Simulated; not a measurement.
Values are calculated unless marked as measured or tabulated.
Species: Am+. Configuration: [Rn] 5f7 7s1. Level of theory: Dirac Kohn-Sham, PBE, spin-unpolarised, spherical densities, point nucleus; open shells are shared between the two j in proportion to 2j + 1; speed of light set to 274.072 atomic units (2 times the physical value, a model run) (a radial shooting solver on a logarithmic mesh with Libxc functionals).

Unscreened Slater integrals over Kohn-Sham orbitals (hartree). Large and small components are both included.

F0(7s1/2,7s1/2): 0.21396
F0(7s1/2,5f7/2): 0.27298
G3(7s1/2,5f7/2): 0.012484
F0(7s1/2,5f5/2): 0.27312
G3(7s1/2,5f5/2): 0.012309
F0(7s1/2,6p3/2): 0.26375
G1(7s1/2,6p3/2): 0.020094
F0(5f7/2,5f7/2): 0.74206
F2(5f7/2,5f7/2): 0.36464
F4(5f7/2,5f7/2): 0.23667
F6(5f7/2,5f7/2): 0.17325
F0(5f7/2,5f5/2): 0.74477
F2(5f7/2,5f5/2): 0.36612
F4(5f7/2,5f5/2): 0.23769
G2(5f7/2,5f5/2): 0.36602
G4(5f7/2,5f5/2): 0.23763
G6(5f7/2,5f5/2): 0.17398
F0(5f7/2,6p3/2): 0.56225
F2(5f7/2,6p3/2): 0.23740
G2(5f7/2,6p3/2): 0.14793
G4(5f7/2,6p3/2): 0.10974
F0(5f5/2,5f5/2): 0.74751
F2(5f5/2,5f5/2): 0.36763
F4(5f5/2,5f5/2): 0.23873
F0(5f5/2,6p3/2): 0.56333
F2(5f5/2,6p3/2): 0.23684
G2(5f5/2,6p3/2): 0.14631
G4(5f5/2,6p3/2): 0.10874
F0(6p3/2,6p3/2): 0.49032
F2(6p3/2,6p3/2): 0.26790

Run time: the calculation behind this took 0.22 s of wall time on one thread of Intel Xeon Platinum 8488C. The host was shared, so the time is rough.
